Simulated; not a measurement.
Results of a calculation; reference values are marked as such.
Task: Numerical settings for the californium ion Cf27+, [Xe] 4f14 5d3. Level of theory: Dirac Kohn-Sham, PBE, spin-unpolarised, spherical densities, point nucleus; open shells fill j = l - 1/2 first (a radial shooting solver on a logarithmic mesh with Libxc functionals). The defaults (mesh step 0.008 in ln r, mesh end at 40 bohr or more with all orbitals vanishing there, Anderson mixing 0.5 over 9 steps, residual threshold near 1e-9 with the energy settled to 1e-9 hartree or 1e-11 of itself, here a cap of 62 iterations) give E = -32820.422 hartree and 5d3/2 at -763.03 eV in 15 iterations. Times are rough (one thread of a shared host). One setting is changed at a time: mesh step in ln r 0.012; mesh step in ln r 0.12; mesh step in ln r 0.2; mesh end (bohr) 1; mesh end (bohr) 8; residual threshold 0.01; residual threshold 1e-05; mixing 0.01; linear mixing, mixing 0.5; linear mixing, mixing 0.2; mixing history 3; iteration cap 2. Which runs fail to converge, and which converge to a wrong energy?

Result: Not converged within the cap: mesh step in ln r 0.12; mesh step in ln r 0.2; linear mixing, mixing 0.2; iteration cap 2. Settings that end as converged yet miss the energy by more than 1 mhartree: mesh end (bohr) 1 (+16.3 hartree).

Time and hardware: 13 timed runs behind this (4 unconverged or failed) lasted 0.01 to 5.6 s of wall time each (median 0.19 s), on one thread of Arm Neoverse N1. The machines were shared with other jobs, which can slow a run.
